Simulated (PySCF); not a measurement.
**C6H6N2S: core ionisation energies**

C₆H₆N₂S.
SMILES with atom numbers: `[NH2:1][C:2](=[S:3])[c:4]1[cH:5][cH:6][cH:7][n:8][cH:9]1`

Method: delta-SCF UKS SCAN, pcX-2 on the ionised atom, pcseg-1 elsewhere, spin-free X2C (PySCF). Vertical ΔSCF values, vacuum level as zero.

Question: What binding energy does each computed site have?

Answer: 
```tsv
atom(s)	bonded to	level	binding energy (eV)	above the level's lowest (eV)	count
S3	C (double bond)	S 1s	2475.49	0.00	1
N1	C and 2 H	N 1s	406.22	+1.42	1
N8	2 C (aromatic in the SMILES)	N 1s	404.80	0.00	1
C2	N, S (double bond) and C	C 1s	292.89	+2.11	1
C9	N (aromatic in the SMILES), C (aromatic in the SMILES) and H	C 1s	291.45	+0.67	1
C7	N (aromatic in the SMILES), C (aromatic in the SMILES) and H	C 1s	291.37	+0.59	1
C4	2 C (aromatic in the SMILES) and C	C 1s	291.09	+0.31	1
C5	2 C (aromatic in the SMILES) and H	C 1s	290.92	+0.14	1
C6	2 C (aromatic in the SMILES) and H	C 1s	290.78	0.00	1
```

Lowest listed C 1s: C6, bonded to 2 C (aromatic in the SMILES) and H. Highest, 2.11 eV above it: C2, bonded to N, S (double bond) and C. The widest gap between neighbouring values is 1.44 eV, between 291.45 and 292.89 eV. Summing the Pauling electronegativity differences to the bonded atoms, each weighted by its formal bond order, gives -0.35 for the lowest site and +0.55 for the highest; no listed site has a larger sum than the highest.

Lowest listed N 1s: N8, bonded to 2 C (aromatic in the SMILES). Highest, 1.42 eV above it: N1, bonded to C and 2 H.

Question: What is the longest wavelength that can ionise N 1s of N8 vertically?

Answer: λ = hc/E = 12398.42 eV Å / 404.80 eV = 30.629 Å.

Not every level is listed. Spin contamination (⟨S²⟩ against 0.75 for a pure doublet) is marked for C 1s of C2 (0.88) and C 1s of C5 (0.86), which makes these values less certain. Geometry: PBE0-D3(BJ)/def2-SVP, one conformer, isolated molecule.

Time: 2.1 min. Hardware: one thread of an x86-64 server, no GPU, on a shared host.

The values belong to the conformer `[NH2:1][C:2](=[S:3])[c:4]1[cH:5][cH:6][cH:7][n:8][cH:9]1`: N1–C2–C4–C5 154°, H–N1–C2–S3 169°, H–N1–C2–S3 1°.
